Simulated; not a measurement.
Task: Coulomb parameter of the 5f shell of the einsteinium ion Es+ in the model configuration [Rn] 5f10 7s1 7p1, as a second difference U = [E(n + 1) + E(n - 1) - 2 E(n)] / (1)^2 with all orbitals relaxed. "Bare": the charge of the atom changes with n. "Screened": the 7p shell takes up the change at fixed total charge, which measures U(5f,5f) + U(7p,7p) - 2 U(5f,7p). Calculated with a radial shooting solver on a logarithmic mesh with Libxc functionals: Dirac Kohn-Sham, PBE, spin-unpolarised, spherical densities, finite nucleus; open shells are shared between the two j in proportion to 2j + 1; Fermi nuclear charge, rms radius 5.85 fm (estimated from 0.836 A^(1/3) + 0.57 fm). Estimate both.

Result: U(bare) = 13.351 eV, U(screened by 7p) = 6.025 eV, against the Slater integral F0(5f,5f) = 22.194 eV with frozen orbitals.

Cost: 5 timed runs behind this took 0.19 to 0.21 s of wall time each (median 0.21 s), on one thread (processor not recorded).
